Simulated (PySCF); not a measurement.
## C₆ coefficients of unlike pairs at PBE

Calculated with PySCF 2.14 from the dipole response of each species, C₆(A,B) = (3/π) ∫ α_A(iu) α_B(iu) du, in atomic units, from isotropic polarisabilities. For ions this is the dispersion term alone; charge-induced terms of lower order in 1/R come first.

```csv
species,configuration,basis,relativity,α (bohr³),C₆ (like pair)
Mg²⁺,[Ne] (1S),"x2c-QZVPPall with one added diffuse shell each of s, p, d, f type (10s7p6d3f)",spin-free X2C,0.5099,0.6139
Pt²⁺,[Xe] 4f14 5d8 (3F),aug-cc-pwCVTZ-PP with ECP60MDF (8s8p7d4f3g),core potential,9.807,63.93
Li,[He] 2s1 (2S),aug-cc-pV5Z (7s6p5d4f3g2h),none,143.2,1141
At³⁺,[Xe] 4f14 5d10 6s2 6p2 (3P),"def2-QZVPP with one added diffuse shell each of s, p, d, f type with the def2 core potential (60 electrons) (8s7p5d5f1g)",core potential,11.25,77.95
```

(1) Estimate C₆ for At³⁺ with Li.

No spin-orbit coupling is included, so At³⁺, close to jj coupling, stand for model states.

The other pairs:

```csv
pair,C₆
"At³⁺, Mg²⁺",5.975
"At³⁺, Pt²⁺",70.50
"Pt²⁺, Mg²⁺",5.494
"Li, Mg²⁺",8.283
"Li, Pt²⁺",146.0
```

Answers

(1) The integral gives 166.9. The combination rule 2 C_A C_B / (C_A α_B/α_A + C_B α_A/α_B) gives 164.4 and the geometric mean 298.2.
